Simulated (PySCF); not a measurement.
Species: C7H11NO2.
Numbering: `[CH2:1]=[CH:2][CH2:3][NH:4][C:5](=[O:6])/[CH:7]=[CH:8]/[O:9][CH3:10]` (hydrogens: H11, H12 on C1; H13 on C2; H14, H15 on C3; H16 on N4; H17 on C7; H18 on C8; H19, H20, H21 on C10)

Method: PBE0-D3(BJ)/def2-SVP geometry optimisation, gas phase in PySCF; density fitting, grid level 1; the optimiser is geomeTRIC in internal coordinates, started from a GFN2-xTB structure with every atom displaced at random (about 0.01 Å).

Step 1: E = -12997.4298 eV
```
atom  x, y, z in Å  |  force x, y, z in eV/Å
C1     -4.1054    1.3400   -0.6546    0.279  -0.111   0.114
C2     -2.8357    1.4150   -0.2442   -0.185   0.076  -0.046
C3     -2.1908    0.4643    0.7150   -0.154  -0.300  -0.103
N4     -0.9877   -0.1245    0.1807    0.394   0.154   0.162
C5      0.2330    0.0578    0.7903   -0.412  -0.058  -0.145
O6      0.3417    0.6483    1.8530    0.038  -0.009  -0.010
C7      1.3763   -0.5209    0.0591    0.017   0.017  -0.005
C8      2.5875   -0.4453    0.6421    0.186  -0.133  -0.179
O9      3.7547   -0.8733    0.1623   -0.185   0.158   0.092
C10     3.7722   -1.3724   -1.1499    0.044  -0.201   0.044
H11    -4.7651    0.5395   -0.3058   -0.036  -0.014   0.008
H12    -4.5264    2.0681   -1.3466   -0.063   0.098  -0.071
H13    -2.1948    2.2260   -0.6129    0.019  -0.012   0.010
H14    -2.9147   -0.3248    1.0050    0.078   0.137   0.010
H15    -1.8745    0.9824    1.6333    0.000   0.023   0.033
H16    -1.0217   -0.5873   -0.7186   -0.046   0.030   0.051
H17     1.2181   -0.9870   -0.9167    0.008   0.036   0.036
H18     2.6777    0.0182    1.6273    0.028   0.003   0.056
H19     4.8115   -1.6512   -1.3705   -0.053   0.014  -0.003
H20     3.4363   -0.6048   -1.8665   -0.029  -0.002  -0.034
H21     3.1280   -2.2676   -1.2467    0.070   0.093  -0.018
```

Step 2: E = -12997.4291 eV
```
atom  x, y, z in Å  |  force x, y, z in eV/Å
C1     -4.1149    1.3231   -0.6713    0.027   0.023  -0.021
C2     -2.8689    1.4288   -0.2076   -0.035   0.016   0.008
C3     -2.2216    0.4460    0.7175    0.181  -0.001   0.120
N4     -0.9748   -0.0582    0.1975    0.131  -0.058  -0.189
C5      0.2416    0.1007    0.8092   -0.127   0.090   0.139
O6      0.3661    0.6422    1.8959   -0.105   0.010  -0.008
C7      1.3807   -0.4527    0.0477    0.157  -0.149  -0.258
C8      2.6093   -0.4102    0.5983    0.033   0.123   0.279
O9      3.7737   -0.8464    0.1274   -0.205   0.004  -0.087
C10     3.7921   -1.4418   -1.1451   -0.022  -0.005  -0.018
H11    -4.7567    0.4783   -0.3988    0.008   0.000   0.006
H12    -4.5449    2.0813   -1.3312   -0.005  -0.010   0.001
H13    -2.2476    2.2843   -0.5014    0.002  -0.009   0.013
H14    -2.9215   -0.3793    0.9411    0.025   0.005   0.007
H15    -1.9604    0.9253    1.6748   -0.015   0.025   0.030
H16    -0.9883   -0.4746   -0.7234   -0.020  -0.034  -0.017
H17     1.2014   -0.8866   -0.9377    0.003  -0.052  -0.036
H18     2.7200    0.0455    1.5868   -0.018   0.000   0.036
H19     4.8362   -1.6971   -1.3636    0.001   0.015  -0.007
H20     3.4146   -0.7454   -1.9133    0.012  -0.009  -0.017
H21     3.1841   -2.3626   -1.1678   -0.029   0.015   0.020
```

Step 3: E = -12997.4401 eV
```
atom  x, y, z in Å  |  force x, y, z in eV/Å
C1     -4.1082    1.3348   -0.6437   -0.095   0.065  -0.078
C2     -2.8551    1.4253   -0.2004    0.030  -0.013   0.034
C3     -2.1970    0.4236    0.6967    0.023   0.061   0.015
N4     -0.9649   -0.0792    0.1448   -0.026   0.038  -0.006
C5      0.2362    0.0931    0.7730    0.042  -0.034  -0.062
O6      0.3282    0.6368    1.8616    0.027   0.016   0.054
C7      1.3962   -0.4478    0.0321   -0.087   0.061   0.098
C8      2.6063   -0.3774    0.6181   -0.037  -0.044  -0.099
O9      3.7621   -0.8174    0.1374    0.120  -0.017   0.008
C10     3.7616   -1.4414   -1.1223    0.010   0.075   0.015
H11    -4.7513    0.4899   -0.3726    0.016   0.010   0.000
H12    -4.5468    2.1079   -1.2832    0.020  -0.054   0.033
H13    -2.2319    2.2802   -0.4913   -0.001   0.000   0.009
H14    -2.8961   -0.3979    0.9256   -0.031  -0.050  -0.002
H15    -1.9150    0.8902    1.6555    0.004  -0.007  -0.024
H16    -0.9828   -0.4894   -0.7786   -0.007  -0.026  -0.006
H17     1.2478   -0.8912   -0.9543   -0.006  -0.033   0.014
H18     2.7045    0.0861    1.6055   -0.004  -0.030  -0.036
H19     4.8022   -1.6956   -1.3548    0.027   0.013   0.004
H20     3.3658   -0.7665   -1.9010    0.028  -0.004   0.001
H21     3.1585   -2.3638   -1.1131   -0.055  -0.027   0.028
```

**Question.** Estimate the geometry and energy of step 4. (The exact step hangs on the optimiser's Hessian estimate; all steps are aligned on step 3, rigid shifts and turns removed.)

**Answer.** E = -12997.4403 eV, largest force 0.121 eV/Å
```
atom  x, y, z in Å  |  force x, y, z in eV/Å
C1     -4.1265    1.3571   -0.6199    0.008  -0.037   0.019
C2     -2.8651    1.4302   -0.1942    0.020   0.038  -0.014
C3     -2.1997    0.4301    0.6999   -0.107  -0.028  -0.046
N4     -0.9842   -0.0934    0.1299    0.017   0.090   0.070
C5      0.2234    0.0797    0.7472   -0.009  -0.052  -0.083
O6      0.3241    0.6376    1.8283    0.041  -0.002   0.018
C7      1.3766   -0.4748    0.0066    0.070  -0.009  -0.003
C8      2.5853   -0.3912    0.5940    0.077   0.026   0.090
O9      3.7634   -0.8136    0.1504   -0.062   0.019  -0.043
C10     3.8111   -1.4346   -1.1084   -0.015  -0.020  -0.008
H11    -4.7739    0.5222   -0.3308   -0.013   0.002  -0.007
H12    -4.5639    2.1286   -1.2590    0.006  -0.004   0.002
H13    -2.2357    2.2746   -0.5015    0.007   0.009   0.004
H14    -2.9031   -0.3840    0.9493   -0.010  -0.005  -0.003
H15    -1.8944    0.9026    1.6480    0.006  -0.008  -0.020
H16    -1.0183   -0.5161   -0.7878   -0.003  -0.011   0.018
H17     1.2261   -0.9340   -0.9727   -0.008  -0.015   0.005
H18     2.6622    0.0825    1.5773   -0.019   0.003   0.009
H19     4.8620   -1.6805   -1.3035   -0.001  -0.005  -0.005
H20     3.4398   -0.7619   -1.9004    0.003   0.006   0.001
H21     3.2113   -2.3610   -1.1174   -0.007   0.002  -0.006
```

The energy changes by -0.0002 eV. The first-order estimate −F·Δx gives -0.0073 eV and the mean of the old and new forces, exact on a quadratic surface, -0.0002 eV. The step makes an angle of 84° with the force vector and moves no atom by more than 0.080 Å.

What follows is the cost of the whole optimisation. Time: 3.2 min wall; peak memory 0.88 GiB. Hardware: one thread, Intel Xeon Platinum 8488C (x86_64), on a shared host.
